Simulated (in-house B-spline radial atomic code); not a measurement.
Configurations of neutral tennessine, with energies counted from [Rn] 5f14 6d10 7s2 7p5. Method: Dirac-Hartree-Fock, average of configuration, Fermi nucleus of rms radius 6.1289 fm. Calculated with a radial B-spline atomic code at the basis-set limit. Energies include first-order Breit, QED and recoil terms.

Occupations are held fixed; configurations that lie above the ionisation limit could autoionise.

| configuration | E - E(ref) (eV) | highest orbital | its <r> (bohr) |
| --- | --- | --- | --- |
| [Rn] 5f14 6d10 6f1 7s2 7p4 | 9.2368 | 6f5/2 | 17.91 |
| [Rn] 5f14 6d10 7s2 7p4 10s1 | 9.2381 | 10s1/2 | 24.15 |
| [Rn] 5f14 6d10 7s2 7p4 9d1 | 9.5138 | 9d3/2 | 32.44 |
| [Rn] 5f14 6d10 7s2 7p4 10d1 | 9.6931 | 10d3/2 | 48.54 |
| [Rn] 5f14 6d9 7s2 7p6 | 24.333 | 7p3/2 | 3 |
| [Rn] 5f13 5g1 6d10 7s2 7p5 | 147.69 | 5g7/2 | 27.5 |
| [Xe] 4f14 5d9 5f14 5g1 6s2 6p6 6d10 7s2 7p5 | 394.93 | 5g7/2 | 27.5 |

Question: Order these further configurations by energy, lowest first.
A. [Xe] 4f14 5d9 5f14 6s2 6p6 6d10 6g1 7s2 7p5
B. [Rn] 5f14 6d9 7s2 7p5 8s1
C. [Rn] 5f13 6d10 7s2 7p5 11s1
D. [Rn] 5f13 6d10 7s2 7p5 7d1
E. [Xe] 4f14 5d9 5f14 6s2 6p6 6d10 7s2 7p5 8s1

Answer: B (31.616 eV), D (146.56 eV), C (147.68 eV), E (391.57 eV), A (395.1 eV).

Question: How far above the reference does [Rn] 5f14 6d9 7s2 7p5 8f1 lie?

Answer: 35.124 eV; its least bound orbital is 8f5/2 with <r> = 47.79 bohr.

Question: How far above the reference does [Xe] 4f14 5d9 5f14 6s2 6p6 6d10 7s2 7p5 10s1 lie?

Answer: 394.61 eV; its least bound orbital is 10s1/2 with <r> = 23.71 bohr.

Question: How far above the reference does [Rn] 5f14 6d10 7s1 7p5 9d1 lie?

Answer: 29.052 eV; its least bound orbital is 9d3/2 with <r> = 31.79 bohr.

Time and hardware: 16 timed runs behind this took 2.5 to 12 s of wall time each (median 7.1 s), on one thread (processor not recorded).
